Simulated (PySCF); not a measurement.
Substituent effects on chemical shifts

Parent skeleton `[CH:1]#[C:2][C:3]([SiH3:4])=[C:5]=[S:6]`; one hydrogen on atom 4 is replaced by X. Hydrogens on one atom are averaged.

Computational details: GFN2-xTB structure, shieldings: GIAO PBE0/pcSseg-1, in PySCF 2.14 (gas phase, one computed conformer, equivalent nuclei averaged, non-relativistic Hamiltonian).

Shifts are taken against calculated references (same method and geometry level): TMS for $^{13}$C (σ = 186.93 ppm), $^{29}$Si (σ = 349.16 ppm), $^{1}$H (σ = 31.72 ppm); $^{33}$S (σ = 503.73 ppm) vs CS2.

Parent (X = H): C1 93.2, C2 72.5, C3 43.6, Si4 -48.5, C5 249.3, S6 239.6, H(C1) 2.70, H(Si4) 4.54 ppm. Effects are Δδ = δ(X) − δ(H), positive for deshielding.

**Question.** Order these by the shift of H(Si4), most shielded first.
A. X = NMe2
B. X = cBu
C. X = propynyl

**Answer.** B (+0.04 ppm), C (+0.39 ppm), A (+0.67 ppm).

Time and hardware: 5 timed runs behind this (PBE0/pcSseg-1 NMR shielding; inputs of 10 to 20 atoms) took 27 to 75 s of wall time each (median 62 s), on one thread of Arm Neoverse N1 or Arm Neoverse V1. The hosts were shared with other jobs.
